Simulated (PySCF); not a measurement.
Ge(F)(NH2) (FGeH2N), SMILES [F][Ge][NH2] (connectivity only; charge and spin as stated), neutral, multiplicity 1. Heavy atoms are numbered as in [Ge:1]([F:2])[NH2:3]. Hydrogens are named by the atom that carries them.

Geometry: PBE0-D3(BJ)/def2-TZVP. The values are those of a single conformer.

These are B3LYP/def2-TZVPD in PySCF values and carry that method's errors.

Mulliken values depend strongly on the basis, most of all with diffuse functions as here. ESP charges are fitted to the potential on shells at 1.4 to 2.0 van der Waals radii. Atomic charges (e), one atom of each kind:

| atom | meta-Löwdin | ESP fit | IAO | Mulliken |
|---|---|---|---|---|
| Ge1 | 0.70 | 0.29 | 0.77 | 0.37 |
| F2 | -0.53 | -0.27 | -0.55 | -0.40 |
| N3 (NH2) | -0.64 | -0.60 | -0.76 | -0.39 |
| H on N3 | 0.23 | 0.30 | 0.27 | 0.20 |
